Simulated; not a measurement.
All-electron atom: V+ in [Ar] 3d4 (the NIST ground configuration). Calculated with a radial shooting solver on a logarithmic mesh with Libxc functionals: Dirac Kohn-Sham, PW91, spin-unpolarised, spherical densities, finite nucleus; open shells fill j = l - 1/2 first; Fermi nuclear charge, rms radius 3.6002 fm.

Spin-orbit splittings of the eigenvalues, e(l+1/2) - e(l-1/2), with zeta = 2 splitting/(2l+1) and mean radii in bohr:

shell  occ.  splitting (eV)  zeta (eV)  <r> j=l-1/2  <r> j=l+1/2
2p        6           7.112      4.741       0.2721       0.2749
3p        6          0.8133     0.5422        1.024        1.033
3d        4         0.05835    0.02334        1.548        1.555
4p        0         0.04327    0.02885        4.099        4.124

The calculation behind this took 0.14 s of wall time on one thread of Arm Neoverse N1. The host was shared, so the time is rough.
